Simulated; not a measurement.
Consider the substitution at a C–C bond: `CC(C)CC(=O)c1ccccc1` + `O[Si]Cl` → `CC(C)O[Si]Cl` + `CC(=O)c1ccccc1`.

Isolated molecules relaxed with PBE0-D4/def2-TZVP; ΔE leaves out vibrations. CCSD(T)/CBS adds triple-zeta CCSD(T) − MP2 to the extrapolated MP2 energy (def2 sets, frozen cores). This one scheme is used for every species. Functionals use def2-TZVPP. B3LYP here is the variant with VWN-RPA as its local correlation; programs differ in this. HSE06 is defined as in plane-wave codes. One conformer a species, not always the lowest.

`CC(C)CC(=O)c1ccccc1`:

```xyz
26

C    -0.533    2.462    1.033
C     0.193    1.189    1.442
C     0.755    1.308    2.850
C     1.321    0.848    0.458
C     0.823    0.610   -0.945
O     0.969    1.450   -1.806
C     0.108   -0.666   -1.252
C    -0.504   -0.790   -2.498
C    -1.176   -1.949   -2.837
C    -1.242   -3.003   -1.934
C    -0.634   -2.891   -0.693
C     0.036   -1.727   -0.352
H     0.155    3.313    1.027
H    -1.340    2.687    1.734
H    -0.965    2.384    0.034
H    -0.532    0.366    1.431
H     1.494    2.112    2.905
H     1.243    0.382    3.167
H    -0.036    1.534    3.570
H     2.025    1.682    0.408
H     1.866   -0.030    0.819
H    -0.433    0.044   -3.186
H    -1.651   -2.036   -3.808
H    -1.767   -3.913   -2.199
H    -0.681   -3.713    0.012
H     0.508   -1.654    0.620
```

`O[Si]Cl`:

Z-matrix (Å, degrees):
```
O
Si 1 1.637
H 1 0.963 2 120.4
Cl 2 2.110 1 101.3 3 -0.0
```

`CC(C)O[Si]Cl`:

Z-matrix (Å, degrees):
```
C
C 1 1.512
H 1 1.092 2 110.2
H 1 1.091 2 110.8 3 119.9
H 1 1.092 2 110.5 3 -119.9
C 2 1.513 1 113.0 3 61.1
O 2 1.431 1 108.0 3 -178.6
H 2 1.095 1 109.8 3 -61.1
H 6 1.093 2 110.4 1 60.5
H 6 1.092 2 110.7 1 -179.1
H 6 1.092 2 110.2 1 -59.4
Si 7 1.622 2 136.5 1 140.7
Cl 12 2.120 7 102.9 2 0.2
```

`CC(=O)c1ccccc1`:

Z-matrix (Å, degrees):
```
C
C 1 1.506
H 1 1.093 2 110.8
H 1 1.088 2 108.8 3 120.5
H 1 1.093 2 110.8 3 -119.0
O 2 1.210 1 120.8 3 -120.7
C 2 1.492 1 118.5 3 59.3
C 7 1.393 2 122.4 1 0.3
C 7 1.394 2 118.3 1 -179.7
C 8 1.386 7 120.4 2 180.0
H 8 1.083 7 120.3 2 0.0
C 9 1.382 7 120.4 2 -180.0
H 9 1.083 7 118.1 2 -0.0
C 10 1.387 8 119.9 7 0.0
H 10 1.084 8 119.9 7 -180.0
H 12 1.084 9 120.0 7 -180.0
H 14 1.084 10 119.9 8 180.0
```

```json
{"level": "PBE-D4", "ΔE (kcal/mol)": "4.6", "difference from CCSD(T)/CBS": "-1.8"}
{"level": "revPBE-D4", "ΔE (kcal/mol)": "5.1", "difference from CCSD(T)/CBS": "-1.3"}
{"level": "BLYP-D4", "ΔE (kcal/mol)": "2.8", "difference from CCSD(T)/CBS": "-3.6"}
{"level": "r2SCAN-D4", "ΔE (kcal/mol)": "4.3", "difference from CCSD(T)/CBS": "-2.1"}
{"level": "B97M-V", "ΔE (kcal/mol)": "4.6", "difference from CCSD(T)/CBS": "-1.8"}
{"level": "PBE0-D4", "ΔE (kcal/mol)": "5.3", "difference from CCSD(T)/CBS": "-1.1"}
{"level": "B3LYP-D4", "ΔE (kcal/mol)": "3.4", "difference from CCSD(T)/CBS": "-3.0"}
{"level": "r2SCANh-D4", "ΔE (kcal/mol)": "4.7", "difference from CCSD(T)/CBS": "-1.7"}
{"level": "r2SCAN0-D4", "ΔE (kcal/mol)": "5.1", "difference from CCSD(T)/CBS": "-1.3"}
{"level": "HSE06-D4", "ΔE (kcal/mol)": "5.2", "difference from CCSD(T)/CBS": "-1.2"}
{"level": "CAM-B3LYP-D4", "ΔE (kcal/mol)": "3.6", "difference from CCSD(T)/CBS": "-2.8"}
{"level": "ωB97X-V", "ΔE (kcal/mol)": "4.9", "difference from CCSD(T)/CBS": "-1.5"}
{"level": "ωB97M-V", "ΔE (kcal/mol)": "5.6", "difference from CCSD(T)/CBS": "-0.8"}
{"level": "B2PLYP", "ΔE (kcal/mol)": "4.0", "difference from CCSD(T)/CBS": "-2.4"}
{"level": "PBE-QIDH", "ΔE (kcal/mol)": "6.1", "difference from CCSD(T)/CBS": "-0.3"}
{"level": "PBE", "ΔE (kcal/mol)": "3.6", "difference from CCSD(T)/CBS": "-2.8"}
{"level": "revPBE", "ΔE (kcal/mol)": "2.9", "difference from CCSD(T)/CBS": "-3.5"}
{"level": "BLYP", "ΔE (kcal/mol)": "1.2", "difference from CCSD(T)/CBS": "-5.2"}
{"level": "r2SCAN", "ΔE (kcal/mol)": "3.8", "difference from CCSD(T)/CBS": "-2.6"}
{"level": "B3LYP", "ΔE (kcal/mol)": "2.2", "difference from CCSD(T)/CBS": "-4.2"}
{"level": "r2SCANh", "ΔE (kcal/mol)": "4.2", "difference from CCSD(T)/CBS": "-2.2"}
{"level": "r2SCAN0", "ΔE (kcal/mol)": "4.6", "difference from CCSD(T)/CBS": "-1.8"}
{"level": "HSE06", "ΔE (kcal/mol)": "4.4", "difference from CCSD(T)/CBS": "-2.0"}
{"level": "BHLYP", "ΔE (kcal/mol)": "2.8", "difference from CCSD(T)/CBS": "-3.6"}
{"level": "CAM-B3LYP", "ΔE (kcal/mol)": "2.7", "difference from CCSD(T)/CBS": "-3.7"}
{"level": "LC-ωPBE", "ΔE (kcal/mol)": "4.7", "difference from CCSD(T)/CBS": "-1.7"}
{"level": "RPA@PBE/def2-TZVPP", "ΔE (kcal/mol)": "5.9", "difference from CCSD(T)/CBS": "-0.5"}
{"level": "HF/def2-SVP", "ΔE (kcal/mol)": "0.0", "difference from CCSD(T)/CBS": "-6.4"}
{"level": "MP2/def2-SVP", "ΔE (kcal/mol)": "5.9", "difference from CCSD(T)/CBS": "-0.5"}
{"level": "CCSD/def2-SVP", "ΔE (kcal/mol)": "3.9", "difference from CCSD(T)/CBS": "-2.5"}
{"level": "CCSD(T)/def2-SVP", "ΔE (kcal/mol)": "4.1", "difference from CCSD(T)/CBS": "-2.3"}
{"level": "HF/def2-TZVPP", "ΔE (kcal/mol)": "1.8", "difference from CCSD(T)/CBS": "-4.6"}
{"level": "MP2/def2-TZVPP", "ΔE (kcal/mol)": "7.9", "difference from CCSD(T)/CBS": "1.5"}
{"level": "SCS-MP2/def2-TZVPP", "ΔE (kcal/mol)": "6.4", "difference from CCSD(T)/CBS": "0.0"}
{"level": "CCSD/def2-TZVPP", "ΔE (kcal/mol)": "6.0", "difference from CCSD(T)/CBS": "-0.4"}
{"level": "CCSD(T)/def2-TZVPP", "ΔE (kcal/mol)": "6.3", "difference from CCSD(T)/CBS": "-0.1"}
{"level": "HF/def2-QZVPP", "ΔE (kcal/mol)": "1.7", "difference from CCSD(T)/CBS": "-4.7"}
{"level": "MP2/def2-QZVPP", "ΔE (kcal/mol)": "7.9", "difference from CCSD(T)/CBS": "1.5"}
{"level": "SCS-MP2/def2-QZVPP", "ΔE (kcal/mol)": "6.4", "difference from CCSD(T)/CBS": "0.0"}
{"level": "HF/CBS(def2)", "ΔE (kcal/mol)": "1.7", "difference from CCSD(T)/CBS": "-4.7"}
{"level": "CCSD(T)/CBS", "ΔE (kcal/mol)": "6.4", "difference from CCSD(T)/CBS": "0"}
```

Largest T1 diagnostic among the species: 0.014.

From BLYP to BHLYP (50 % exact exchange), in def2-TZVPP and without D4, ΔE moves by +1.6 kcal/mol. The D4 term adds +1.2 kcal/mol with B3LYP and +0.9 kcal/mol with PBE0; it sums over pairs of atoms, weighted by their polarisabilities, and B3LYP, whose exchange is more repulsive, gets the larger term.

CCSD(T)/CBS has its own doubt, a few kJ/mol and more with outer-core shells, so smaller differences from it don't rank the levels.

Wall times of runs on species here (4 to 26 atoms): HSE06-D4/def2-TZVPP single point, 1.2 s on 2 threads; PBE0-D4/def2-TZVPP single point (4 runs), 1.1 to 6 s each on 2 to 4 threads, plus one NVIDIA H100 GPU for 2 of the runs; r2SCAN0-D4/def2-TZVPP single point (4 runs), 1.8 to 12 s each on 2 to 4 threads, plus one NVIDIA H100 GPU for 2 of the runs; wB97X-V/def2-TZVPP single point (4 runs), 2.6 to 14 s each on 2 to 4 threads, plus one NVIDIA H100 GPU for 2 of the runs; MP2/def2-QZVPP single point (3 runs), 12 to 39 s each on 2 to 4 threads, plus one NVIDIA H100 GPU for 2 of the runs; PBE0-D4/def2-TZVP vibrational analysis (2 runs), 26 s to 4.5 min each on 2 to 4 threads. They ran on AMD EPYC 7R13 or Arm Neoverse V2 (where recorded). Some hosts and some GPUs were shared, and the program was a development build.
